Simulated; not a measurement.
Results of a calculation; reference values are marked as such.
The einsteinium ion Es3+, 96 electrons, occupied as [Hg] 5f10 6p5 7p1 (not the ground configuration). Level of theory: scalar-relativistic Kohn-Sham, PBE, spin-polarised, spherical densities, point nucleus; open shells are filled with parallel spins first (spin-orbit coupling, left out, can overturn this in heavy ions) (a radial shooting solver on a logarithmic mesh with Libxc functionals).

Local quantities along the radius. ELF = 1/(1 + alpha^2) is the electron localisation function; alpha = (tau - tau_W)/tau_unif compares the Pauli kinetic energy density with that of the uniform gas (summed over spins). tau is taken from the large components.

| r (bohr) | ELF | alpha |
|---|---|---|
| 0.0008127 | 1.000 | 0.01732 |
| 0.001119 | 1.000 | 0.02081 |
| 0.001541 | 0.999 | 0.02612 |
| 0.002106 | 0.999 | 0.03443 |
| 0.0029 | 0.998 | 0.04922 |
| 0.003993 | 0.994 | 0.07758 |
| 0.005455 | 0.982 | 0.1360 |
| 0.007512 | 0.929 | 0.2772 |
| 0.01035 | 0.720 | 0.6233 |
| 0.01413 | 0.405 | 1.212 |
| 0.01946 | 0.361 | 1.331 |
| 0.0268 | 0.610 | 0.7997 |
| 0.03662 | 0.748 | 0.5800 |
| 0.05043 | 0.568 | 0.8719 |
| 0.06945 | 0.351 | 1.358 |
| 0.09487 | 0.614 | 0.7926 |
| 0.1307 | 0.644 | 0.7434 |
| 0.1799 | 0.318 | 1.465 |
| 0.2458 | 0.636 | 0.7558 |
| 0.3385 | 0.629 | 0.7673 |
| 0.4625 | 0.296 | 1.543 |
| 0.6369 | 0.626 | 0.7729 |
| 0.877 | 0.514 | 0.9727 |
| 1.198 | 0.464 | 1.074 |
| 1.65 | 0.493 | 1.014 |
| 2.272 | 0.133 | 2.558 |
| 3.104 | 0.080 | 3.401 |
| 4.275 | 0.381 | 1.274 |
| 5.887 | 0.106 | 2.900 |
| 8.043 | 0.002 | 22.24 |

On this mesh the ELF has minima near r = 0.017, 0.069, 0.18, 0.46, 1.0, 2.7 bohr, which separate the shells, and maxima near 0.037 (0.75), 0.11 (0.70), 0.29 (0.71), 0.64 (0.63), 1.4 (0.51), 4.3 (0.38).

Self-consistent cycle (total energy in hartree, residual of the potential): 1: -33798.72040, 3e+01; 2: -33824.80662, 1e+01; 3: -33828.69529, 2e+00; 4: -33827.92590, 1e+00; 5: -33828.11919, 3e-01; 6: -33828.15248, 6e-02; 7: -33828.15456, 4e-03; 8: -33828.15457, 4e-03; 9: -33828.15460, 4e-04; 10: -33828.15460, 2e-04; 11: -33828.15460, 4e-05; 12: -33828.15460, 2e-05; 13: -33828.15460, 5e-08; 14: -33828.15460, 9e-09.

Run time: the calculation behind this took 0.56 s (wall time) on one thread of Arm Neoverse N1. The host was shared with other jobs, which can slow a run.
